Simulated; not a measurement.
Rg, 111 electrons, occupied as [Rn] 5f14 6d10 7s1 (a chosen configuration; the ground configuration is not known). All-electron calculation, scalar-relativistic Kohn-Sham, PBE, spin-polarised, spherical densities, finite nucleus; open shells are filled with parallel spins first (spin-orbit coupling, left out, can overturn this in heavy ions); Fermi nuclear charge, rms radius 6.05 fm (estimated from 0.836 A^(1/3) + 0.57 fm); hard spherical wall at 12 bohr. Program: a radial shooting solver on a logarithmic mesh with Libxc functionals.

Normalised radial functions P(r) = r R(r), r in bohr:

```
   r/bohr * 6p up, o 6d down (the largest magnitude, 1.03, reaches the edge; | marks zero, & curves that meet)
 0.002677                             o*
 0.003716                             o*
 0.005117                             o *
 0.007104                             o *
 0.009783                             o   *
  0.01347                             o    *
   0.0187                             |o    *
  0.02576                             | o   *
  0.03575                             |  o*
  0.04924                            *|    o
  0.06781                      *      |    o
  0.09413                     *       |  o
   0.1296                            o*
   0.1799                      o      |         *
   0.2478                        o    |      *
   0.3413                    *        |  o
   0.4737              *              |         o
   0.6524                             |  *o
   0.9057                  o          |                        *
    1.247        o                    |                          *
    1.731         o                   |              *
    2.384               o             |    *
    3.283                      o      |*
    4.558                          o  *
    6.277                            o*
    8.714                             &
       12                             &
```

6p up: eigenvalue -56.127 eV, 4 radial nodes at r = 0.0459, 0.130, 0.291, 0.625 bohr, <r> = 1.20 bohr, 90 % of the charge inside 1.72 bohr. 6d down: eigenvalue -6.151 eV, 3 radial nodes at r = 0.120, 0.306, 0.723 bohr, <r> = 1.85 bohr, 90 % of the charge inside 2.87 bohr.

Cost: the run behind this took 0.37 s of wall time on one thread (processor not recorded).
